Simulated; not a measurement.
An input meant for Au(NCMe)(OH) (C₂H₄AuNO) (charge 0, singlet; atoms displaced at random, 0.15 Å in each coordinate).

```yaml
crystal:
  periodic: [false, false, false]
  atoms:
    - {symbol: Au, position_ang: [-0.044389, 0.135972, -1.890251]}
    - {symbol: N, position_ang: [0.170861, -0.096483, -0.469678]}
    - {symbol: C, position_ang: [0.014779, 0.206962, 0.724885]}
    - {symbol: C, position_ang: [0.144605, 0.253910, 2.187835]}
    - {symbol: H, position_ang: [-0.669265, 0.839828, 2.823682]}
    - {symbol: H, position_ang: [0.904609, 0.256267, 2.483133]}
    - {symbol: H, position_ang: [0.117895, 0.186817, -3.976258]}
    - {symbol: O, position_ang: [-0.182105, 0.136817, -4.026258]}
    - {symbol: H, position_ang: [0.298963, -0.712078, -4.509677]}
basis:
  gaussian: {orbitals: def2-SVPD}
hamiltonian: {xc: {name: r2SCAN50}, dispersion: d3bjatm}
```

```sh
$ dft run in.yaml --threads 2 --pin off --events-out ev --progress --plain --max-ram 4352MiB
```

Output, abridged:

```
Functional definition: r2SCAN50
1487 factors; their error is unknown
mean field evaluation 1: about -9236.7124 eV, gradient 8.8e1 eV
mean field evaluation 2: about -9236.2872 eV, gradient 8.6e1 eV
mean field evaluation 4: about -9250.3501 eV, gradient 9.1e0 eV
mean field evaluation 8: about -9250.5373 eV, gradient 1.6e-1 eV
mean field evaluation 16: about -9250.7537 eV, gradient 1.2e-3 eV
mean field -9250.75371574 eV, -339.9589286672 hartree, gradient 5.6e-5 eV, S^2 0.000000; 0 other end points of the search recorded, 0 dependent functions left out
reference -9250.75372566 eV, -339.9589290321 hartree; 25, 25 occupied and 125, 125 virtual orbitals, 1487 factors
Total energy: -9250.82039154 eV, -339.9613789578 hartree
```

In this input one atom was put on top of another. The calculation finished and met its thresholds. The result belongs to that input, not to the species as meant.

In the def2 sets Au takes a core potential; there is no spin–orbit coupling.

Timing: the run behind this (9 atoms in its input) needed 6.5 s of wall time on 2 threads of Arm Neoverse V1. The host was shared, so the time is rough. The program was a development build.
